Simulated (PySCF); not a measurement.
Delta-SCF ions had no search for a lower state. Excitations are Tamm–Dancoff values on a coarser integration grid. The basis has no diffuse functions, so Rydberg states are missing or too high.

# C8H8Ge, SMILES `[CH]1=Cc2cccc[c]2[GeH2]1` (charge 0, multiplicity 1)

These are PBE0-D3(BJ)/def2-TZVP // PBE0-D3(BJ)/def2-SVP in PySCF values and carry that method's errors.

| Quantity | Result |
|---|---|
| HOMO | -6.58 eV |
| dipole moment | 0.45 D |
| HOMO–LUMO gap | 5.25 eV |
| LUMO | -1.33 eV |
| S1 excitation (TDA) | 4.60 eV |
| S1 oscillator strength | 0.100 |
| brightest of the four lowest singlets (TDA) | 6.00 eV |
| T1 excitation (TDA) | 3.02 eV |
| S1–T1 gap (TDA) | 1.57 eV |
| vertical ionisation energy (Delta-SCF) | 8.19 eV |
| adiabatic ionisation energy (no zero-point term) | 8.03 eV |
| hole reorganisation energy (four-point) | 0.369 eV |
| total energy | -2386.1376 Ha |
| cost | about 10 core-minutes (a rough figure) |

Bond lengths (Å): C1–C2 1.347, C1–Ge9 1.943, C1–H10 1.092, C2–C3 1.475, C2–H11 1.096, C3–C4 1.397, C3–C8 1.414, C4–C5 1.396, C4–H12 1.094, C5–C6 1.394, C5–H13 1.093, C6–C7 1.400, C6–H14 1.093, C7–C8 1.390, C7–H15 1.094, C8–Ge9 1.950, Ge9–H16 1.539, Ge9–H17 1.540. Angles (°): C2–C1–Ge9 108.4, C2–C1–H10 122.4, Ge9–C1–H10 129.2, C1–C2–C3 118.7, C1–C2–H11 122.8, C3–C2–H11 118.5, C2–C3–C4 124.2, C2–C3–C8 116.0, C4–C3–C8 119.8, C3–C4–C5 119.8, C3–C4–H12 120.0, C5–C4–H12 120.2, C4–C5–C6 120.4, C4–C5–H13 119.8, C6–C5–H13 119.9, C5–C6–C7 120.1, C5–C6–H14 120.0, C7–C6–H14 119.9, C6–C7–C8 120.0, C6–C7–H15 119.4, C8–C7–H15 120.6, C3–C8–C7 119.9, C3–C8–Ge9 107.2, C7–C8–Ge9 132.9, C1–Ge9–C8 89.6, C1–Ge9–H16 114.5, C1–Ge9–H17 114.5, C8–Ge9–H16 114.2, C8–Ge9–H17 114.2, H16–Ge9–H17 109.0.
